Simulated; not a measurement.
Rg1.25+, configuration [Rn] 5f14 7s(up 0.5, down 0.5) 6d(up 4.5, down 4.25) (fractional occupations, a model configuration). Calculated with a radial shooting solver on a logarithmic mesh with Libxc functionals: scalar-relativistic Kohn-Sham, SCAN, spin-polarised, spherical densities, finite nucleus; meta-GGA in the generalised Kohn-Sham scheme; Fermi nuclear charge, rms radius 6.05 fm (estimated from 0.836 A^(1/3) + 0.57 fm).

Unscreened Slater integrals over Kohn-Sham orbitals (hartree). They are taken over the spin-up orbitals.

integral      value
F0(6d,6d)   0.51879
F2(6d,6d)   0.27481
F4(6d,6d)   0.18341
F0(6d,7s)   0.42732
G2(6d,7s)   0.15211
F0(6d,6p)   0.59992
F2(6d,6p)   0.29202
G1(6d,6p)   0.32573
G3(6d,6p)   0.20507
F0(7s,7s)   0.38142
F0(7s,6p)   0.46150
G1(7s,6p)  0.053274
F0(6p,6p)   0.75049
F2(6p,6p)   0.41268

Derived for the open shells (J is the average intra-shell exchange parameter used in DFT+U). 6d: Racah B = F2/49 - 5 F4/441 = 0.003529 hartree, C = 35 F4/441 = 0.01456 hartree, C/B = 4.12, F4/F2 = 0.667, J = (F2 + F4)/14 = 0.03273 hartree.

The run behind this took 0.44 s of wall time on one thread (processor not recorded).
